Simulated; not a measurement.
Values are calculated unless marked as measured or tabulated.
Pa I, configuration [Hg] 5f2 6p5.5 6d1 7s2 7d0.5 (fractional occupations, a model configuration).

Level of theory: Dirac Kohn-Sham, LDA (Slater exchange, Perdew-Wang correlation), spin-unpolarised, spherical densities, finite nucleus; open shells fill j = l - 1/2 first; Fermi nuclear charge, rms radius 5.6995 fm (a radial shooting solver on a logarithmic mesh with Libxc functionals).

Energy parts (eV):
| part | energy |
|---|---|
| total | -742117.37 |
| kinetic | 902115.16 |
| electron-nucleus | -1909200.68 |
| Hartree | 277346.82 |
| exchange-correlation | -12378.68 |

Orbitals (lengths in bohr, moments of r in powers of bohr; r(max) is where P^2 peaks):
| orbital | occ. | eigenvalue (eV) | r(max) | <r^2> | <1/r> | <r> |
|---|---|---|---|---|---|---|
| 1s1/2 | 2 | -112549.1 | 0.008297 | 0.0002706 | 120.0 | 0.01389 |
| 2s1/2 | 2 | -20938.55 | 0.04942 | 0.003992 | 30.28 | 0.05754 |
| 2p1/2 | 2 | -20208.95 | 0.03533 | 0.002753 | 30.27 | 0.04662 |
| 2p3/2 | 4 | -16587.73 | 0.04414 | 0.003919 | 22.50 | 0.05671 |
| 3s1/2 | 2 | -5267.015 | 0.1394 | 0.02582 | 11.03 | 0.1498 |
| 3p1/2 | 2 | -4929.993 | 0.1290 | 0.02319 | 10.95 | 0.1407 |
| 3p3/2 | 4 | -4098.293 | 0.1466 | 0.02934 | 8.898 | 0.1589 |
| 3d3/2 | 4 | -3552.622 | 0.1127 | 0.02204 | 8.805 | 0.1370 |
| 3d5/2 | 6 | -3382.704 | 0.1174 | 0.02368 | 8.385 | 0.1424 |
| 4s1/2 | 2 | -1332.978 | 0.3104 | 0.1202 | 4.729 | 0.3260 |
| 4p1/2 | 2 | -1180.807 | 0.3063 | 0.1199 | 4.624 | 0.3244 |
| 4p3/2 | 4 | -964.9562 | 0.3406 | 0.1479 | 3.914 | 0.3608 |
| 4d3/2 | 4 | -719.2502 | 0.3285 | 0.1478 | 3.734 | 0.3580 |
| 4d5/2 | 6 | -679.4084 | 0.3384 | 0.1568 | 3.586 | 0.3690 |
| 4f5/2 | 6 | -356.4600 | 0.2884 | 0.1519 | 3.315 | 0.3597 |
| 4f7/2 | 8 | -346.1882 | 0.2927 | 0.1564 | 3.260 | 0.3652 |
| 5s1/2 | 2 | -296.1070 | 0.6472 | 0.5213 | 2.092 | 0.6827 |
| 5p1/2 | 2 | -237.3196 | 0.6665 | 0.5682 | 1.981 | 0.7112 |
| 5p3/2 | 4 | -186.7660 | 0.7390 | 0.7026 | 1.718 | 0.7911 |
| 5d3/2 | 4 | -100.3426 | 0.8028 | 0.9034 | 1.493 | 0.8916 |
| 5d5/2 | 6 | -92.8972 | 0.8270 | 0.9626 | 1.437 | 0.9203 |
| 5f5/2 | 2 | -5.8649 | 1.103 | 2.970 | 0.8783 | 1.539 |
| 5f7/2 | 0 | -5.1418 | 1.125 | 3.190 | 0.8531 | 1.590 |
| 6s1/2 | 2 | -48.7284 | 1.384 | 2.540 | 0.8824 | 1.508 |
| 6p1/2 | 2 | -31.7822 | 1.511 | 3.196 | 0.7810 | 1.687 |
| 6p3/2 | 3.5 | -23.4171 | 1.705 | 4.154 | 0.6724 | 1.921 |
| 6d3/2 | 1 | -5.1248 | 2.345 | 10.21 | 0.4343 | 2.957 |
| 6d5/2 | 0 | -4.5670 | 2.454 | 11.31 | 0.4120 | 3.110 |
| 7s1/2 | 2 | -6.1493 | 3.411 | 16.90 | 0.3247 | 3.880 |
| 7d3/2 | 0.5 | -0.4523 | 13.38 | 243.4 | 0.08147 | 14.70 |
| 7d5/2 | 0 | -0.4404 | 13.69 | 253.2 | 0.07934 | 15.03 |

The highest occupied level is 7d3/2 at -0.452 eV. The configuration is held as typed, so some empty levels lie below it. The electron density at the nucleus is 5.698e+06 e/bohr^3. Summed over all electrons, <r^2> = 217.3 bohr^2, which gives a Langevin (diamagnetic) susceptibility term of -172 x 10^-6 cm^3/mol. The density falls to 0.001 e/bohr^3 at r = 5.23 bohr.

Run on one thread of a shared host, so times are rough (Intel(R) Xeon(R) Platinum 8488C): 0.23 s of CPU time, 0.25 s wall, 16 iterations on 2440 mesh points.
